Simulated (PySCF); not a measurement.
Trends in electronic spectra. Theory: TDDFT CAM-B3LYP/def2-SVPD, vertical, gas phase, core orbitals frozen in the response (PySCF). Geometries: PBE0-D3(BJ)/def2-SVP; one conformer of each isolated species. Triplets are in the Tamm–Dancoff approximation. 'Strongest' means the level of largest summed f among the lowest 10 singlets; it needn't be the same kind of state in each. Atoms past krypton carry core potentials; spin–orbit coupling is left out.

Question: Rank by computed lowest singlet excitation energy, lowest first.
A. `C=C/C=C\CC(F)(F)F`
B. `C([C@H](C(F)(F)F)CO)#C`
C. `Fc1c(F)c(Br)c(F)c(F)c1Br`
D. `[H][In]([H])([H])<-[NH2]C`
E. `C/N=[CH]\[GeH2][NH][SiH3]`

Answer: E (4.19 eV), C (5.12 eV), A (5.76 eV), D (6.05 eV), B (6.45 eV).

```tsv
SMILES	S1 (eV)	first f ≥ 0.01 (nm)	f (S1)	LUMO (eV)	strongest (eV)	gap (eV)	S1 mainly
C/N=[CH]\[GeH2][NH][SiH3]	4.19	192	0.000	0.26	7.35	8.34	H→L (84%)
Fc1c(F)c(Br)c(F)c(F)c1Br	5.12	242	0.015	-0.61	6.70	8.24	H-1→L (64%)
C=C/C=C\CC(F)(F)F	5.76	215	0.775	-0.15	5.76	8.10	H→L (98%)
[H][In]([H])([H])<-[NH2]C	6.05	205	0.016	0.33	8.10	8.97	H-1→L (79%)
C#C[C@@H](CO)C(F)(F)F	6.45	154	0.000	0.99	8.39	10.76	H→L+1 (43%)
```

H and L stand for HOMO and LUMO.

- `C/N=[CH]\[GeH2][NH][SiH3]`: Löwdin shares by element: HOMO nitrogen 51%, carbon 14% or more, germanium 11% (atoms not listed hold the other 24%); LUMO nitrogen 29% or more, carbon 28% or more, germanium 16%, hydrogen 5% or more (atoms not listed hold the other 21%).
- `Fc1c(F)c(Br)c(F)c(F)c1Br`: Löwdin shares by element: HOMO bromine 44%, carbon 31% or more (atoms not listed hold the other 25%); LUMO carbon 60% or more (atoms not listed hold the other 40%).
- `C=C/C=C\CC(F)(F)F`: Löwdin shares by element: HOMO carbon 84% or more (atoms not listed hold the other 16%); LUMO carbon 79% or more (atoms not listed hold the other 21%).
- `[H][In]([H])([H])<-[NH2]C`: Löwdin shares by element: HOMO (one of a set within 0.03 eV) hydrogen 55% or more, indium 41%; LUMO indium 40%, hydrogen 21% or more, carbon 11% (atoms not listed hold the other 28%).
- `C#C[C@@H](CO)C(F)(F)F`: Löwdin shares by element: HOMO carbon 56% or more, oxygen 24% (atoms not listed hold the other 20%); LUMO carbon 45% or more, oxygen 11% (atoms not listed hold the other 44%).

Run times: 5 timed runs behind this (TDDFT CAM-B3LYP/def2-SVPD; inputs of 11 to 16 atoms) took 51 s to 9.2 min of wall time each (median 3.3 min), on one thread of various Arm Neoverse and Intel Xeon processors (where recorded). Some hosts were shared with other jobs, which can slow a run.
